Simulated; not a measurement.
Results of a calculation; reference values are marked as such.
Isoelectronic series with 17 electrons, all held in the configuration [Ne] 3s2 3p5, which need not be the ground one along the series. Code: a radial shooting solver on a logarithmic mesh with Libxc functionals. Model: scalar-relativistic Kohn-Sham, r2SCAN, spin-polarised, spherical densities, finite nucleus; open shells are filled with parallel spins first (spin-orbit coupling, left out, can overturn this in heavy ions); meta-GGA in the generalised Kohn-Sham scheme; Fermi nuclear charge, rms radius of each element as measured or else 0.836 A^(1/3) + 0.57 fm. Total energies (hartree) and orbital eigenvalues (hartree):

| ion | E (hartree) | 3p down | 3p up |
|---|---|---|---|
| Tl64+ | -15599.0745 | -271.2709 | -271.8045 |
| Bi66+ | -16490.0687 | -288.0524 | -288.6021 |
| At68+ | -17413.3668 | -305.3942 | -305.9602 |
| Fr70+ | -18369.6054 | -323.3038 | -323.8861 |
| Ac72+ | -19360.7369 | -341.7879 | -342.3867 |
| Pa74+ | -20387.3839 | -360.8546 | -361.4699 |
| Np76+ | -21450.9670 | -380.5117 | -381.1436 |
| Am78+ | -22552.3063 | -400.7678 | -401.4165 |
| Bk80+ | -23695.1319 | -421.6302 | -422.2958 |
| Es82+ | -24879.0082 | -443.1091 | -443.7917 |
| Md84+ | -26106.4919 | -465.2132 | -465.9130 |
| Lr86+ | -27379.5490 | -487.9522 | -488.6693 |
| Db88+ | -28701.1676 | -511.3355 | -512.0701 |
| Bh90+ | -30073.4899 | -535.3737 | -536.1259 |
| Mt92+ | -31498.6292 | -560.0778 | -560.8478 |

Cost: 15 timed runs behind this took 0.07 to 0.08 s of wall time each (median 0.07 s), on one thread (processor not recorded).
